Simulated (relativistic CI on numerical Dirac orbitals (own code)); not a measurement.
Computed by Dirac-Coulomb-Breit CI, orbitals from a KLI potential per configuration, model QED (radiative potential, 1s self-energy scaled to tabulated hydrogen-like ionisation energies), unscaled Slater integrals (own radial code, finite nucleus).

The strongest absorption lines from the ground level of an ion, among the configurations computed and to levels below about 31200 eV (vacuum wavelength in Å, gf): 0.5139 (1.3), 0.5140 (1.7), 0.5141 (0.6), 0.5449 (0.57), 0.6796 (1.4), 0.6819 (2), 0.6820 (2.7), 1.7488 (0.5).

Task: Which ion is it?
A. Md⁹⁴⁺
B. Md⁹²⁺
C. Mt¹⁰⁰⁺
D. At⁷⁶⁺

Result: B. Md⁹²⁺ has 9 electrons and the ground level 2s2.2p5 2P°_3/2; the strongest line goes to 2s2.2p4.3d 2D_5/2. The pattern of lines fixes the number of electrons, and along that sequence the line energies rise steadily with the charge (about as its square where n changes within one kind of shell, about linearly where n is kept but much faster in heavy ions where fine structure, which grows about as Z⁴, sets the gap, and irregularly where shells cross), which fixes Z. Configurations outside the model, such as inner-shell arrays, can give stronger lines. At this charge energies of transitions that change n are usually good to better than 1 %, and those within a shell (Δn = 0) to a few per cent.

LS names give the leading component of a level, which can be under half, so a name can repeat, a term be missing and a line seem to break the LS rules.

The calculation behind this took 0.4 s of wall time on one thread (processor not recorded).
